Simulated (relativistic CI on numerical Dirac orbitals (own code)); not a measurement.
**Calculated levels, Og25+**

Computed by Dirac-Coulomb-Breit CI, KLI orbitals optimised for each configuration, model QED, unscaled Slater integrals (own radial code, finite nucleus).

CI space (outside the closed core [Xe] 4f14 5d10 6p6): 5f7.6s2, 5f9, 5f8.6s, 5f8.7s, 5f5.6s2.7s2, 5f7.7s2. Levels of other configurations are missing.

The lowest level is 5f7.6s2 4D°_7/2, with 21 % of that term; Hund's rules for 5f7.6s2 give 8S° with J = 7/2, of which the calculation keeps J, while another term leads.

```
No.  Configuration  Term     J  E (cm⁻¹)   %  Next component (%)  jj configuration (%)
  1        5f7.6s2   4D°   7/2       0.0  21              17 6P°            5f7/2 (87)
  2        5f7.6s2   8S°   7/2   59881.1  24              21 6P°  5f5/2^5 5f7/2^2 (76)
  3        5f7.6s2   4D°   5/2   86937.7  20              19 4F°  5f5/2^5 5f7/2^2 (94)
  4        5f7.6s2   4H°   9/2   87898.0  23              18 4G°  5f5/2^5 5f7/2^2 (97)
  5        5f7.6s2   4K°  17/2   97502.8  30              24 2L°  5f5/2^5 5f7/2^2 (95)
  6        5f7.6s2   4D°   7/2  102877.8  14              12 2F°  5f5/2^5 5f7/2^2 (83)
  7        5f7.6s2   2H°  11/2  104792.6  18              16 4H°  5f5/2^5 5f7/2^2 (92)
  8        5f7.6s2   2I°  13/2  108831.6  22              20 4H°  5f5/2^5 5f7/2^2 (93)
  9        5f7.6s2   6P°   3/2  108862.3  21              19 4S°  5f5/2^5 5f7/2^2 (81)
 10        5f7.6s2   2G°   9/2  113436.3  16              16 4G°  5f5/2^5 5f7/2^2 (92)
 11        5f7.6s2   4K°  15/2  119091.2  20              20 4I°  5f5/2^5 5f7/2^2 (87)
 12        5f7.6s2   4H°  11/2  127684.8  20              17 6G°  5f5/2^5 5f7/2^2 (89)
 13        5f7.6s2   4D°   5/2  128133.2  20              15 4F°  5f5/2^5 5f7/2^2 (83)
 14        5f7.6s2   4H°  13/2  135740.5  20              18 4I°  5f5/2^5 5f7/2^2 (90)
 15        5f7.6s2   4F°   7/2  136804.1  19              13 2F°  5f5/2^5 5f7/2^2 (59)
 16        5f7.6s2   4D°   3/2  142099.4  31              22 4F°  5f5/2^5 5f7/2^2 (78)
 17        5f7.6s2   2F°   7/2  143050.3  19              17 8S°  5f5/2^5 5f7/2^2 (51)
 18        5f7.6s2   4D°   1/2  151744.2  59              19 2P°  5f5/2^5 5f7/2^2 (79)
 19        5f7.6s2   4G°   9/2  154344.0  21              19 2G°  5f5/2^5 5f7/2^2 (79)
 20        5f7.6s2   6D°   9/2  161270.8  26              21 6I°  5f5/2^4 5f7/2^3 (90)
 21        5f7.6s2   6P°   5/2  168539.9  35              15 4G°  5f5/2^4 5f7/2^3 (83)
 22        5f7.6s2   6I°  17/2  168825.2  35              24 4N°  5f5/2^4 5f7/2^3 (93)
 23        5f7.6s2   6I°  11/2  171263.3  37              18 4G°  5f5/2^4 5f7/2^3 (90)
 24        5f7.6s2   6D°   7/2  173983.4  28              19 6I°  5f5/2^4 5f7/2^3 (85)
 25        5f7.6s2   2F°   5/2  175860.3  33              22 4G°  5f5/2^5 5f7/2^2 (58)
 26        5f7.6s2   6I°  13/2  177402.7  41              14 4H°  5f5/2^4 5f7/2^3 (85)
 27        5f7.6s2   6I°  15/2  178268.5  34              18 4K°  5f5/2^4 5f7/2^3 (83)
 28        5f7.6s2   6D°   3/2  180159.4  17              16 4S°  5f5/2^4 5f7/2^3 (92)
 29        5f7.6s2   6D°   1/2  183551.9  53              17 4P°  5f5/2^4 5f7/2^3 (85)
 30        5f7.6s2   4N°  19/2  186574.6  32              28 2M°  5f5/2^4 5f7/2^3 (99)
```

Energies count from the lowest computed level; ° marks odd parity. Filled j subshells are mostly left out of the jj labels.

The mean weight of the leading LS term, summed over parents, in these 30 levels is 27 %, and that of the leading jj configuration (from the same eigenvectors) 84 %, so jj coupling describes them better and the LS labels are nominal.

At this charge energies of transitions that change n are usually good to better than 1 %, and those within a shell (Δn = 0) to a few per cent. Terms inside the open d or f shell come out 10 to 20 % too wide with unscaled integrals.

LS names give the leading component of a level, which can be under half, so a name can repeat, a term be missing and a line seem to break the LS rules.

The run behind this needed 1.9 s (wall time) on one thread (processor not recorded).
